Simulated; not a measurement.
Reaction (formal exchange of groups at a B–N bond): `NB(F)[SeH]` + CH₄ → `CB(F)[SeH]` + NH₃

Computed with an electronic-structure code on PBE0-D4/def2-TZVP structures; ΔE is electronic, products minus reactants. CBS: MP2 limit from def2 TZ/QZ plus the TZ coupled-cluster correction, frozen cores. This one scheme is used for every species. DFT in def2-TZVPP. HSE06 is defined as in plane-wave codes. For Se outer-core shells are correlated without core-valence functions, which leaves a few kJ/mol of doubt a bond. Scalar relativity is left out up to krypton. One conformer a species, not always the lowest.

| level | ΔE (kJ/mol) | difference from CCSD(T)/CBS |
| --- | --- | --- |
| PBE-D4 | 101.9 | -0.9 |
| B2PLYP | 108.3 | 5.5 |
| PBE | 102.3 | -0.5 |
| BLYP | 107.0 | 4.2 |
| PBE0 | 105.0 | 2.2 |
| HSE06 | 105.0 | 2.2 |
| CCSD(T)/def2-SVP | 118.9 | 16.1 |
| CCSD/def2-TZVPP | 105.1 | 2.3 |
| SCS-MP2/def2-QZVPP | 106.2 | 3.4 |
| MP2/CBS(def2) | 104.9 | 2.1 |
| CCSD(T)/CBS | 102.8 | 0 |

Largest T1 diagnostic among the species: 0.011.

In def2-TZVPP, CCSD(T) changes the Hartree–Fock value by −10.3 kJ/mol (the triples alone add −1.2 kJ/mol) and MP2 changes it by −8.2 kJ/mol. At CCSD(T), def2-SVP lies +16.1 kJ/mol from the extrapolated value and def2-TZVPP +1.1 kJ/mol.

CCSD(T)/CBS has its own doubt, a few kJ/mol and more with outer-core shells, so smaller differences from it don't rank the levels.

Wall times of runs on species here (4 to 8 atoms): PBE0-D4/def2-TZVPP single point (4 runs), 0.25 to 2.7 s each; CCSD(T)/def2-SVP single point (4 runs), 0.2 to 4.7 s each; MP2/def2-QZVPP single point (2 runs), 12 to 18 s each; PBE0-D4/def2-TZVP vibrational analysis (4 runs), 1.7 to 98 s each. They ran on 2 threads of AMD EPYC 7R13 or AMD EPYC 7R32 (where recorded). Some hosts were shared, so the times are rough. The program was a development build.
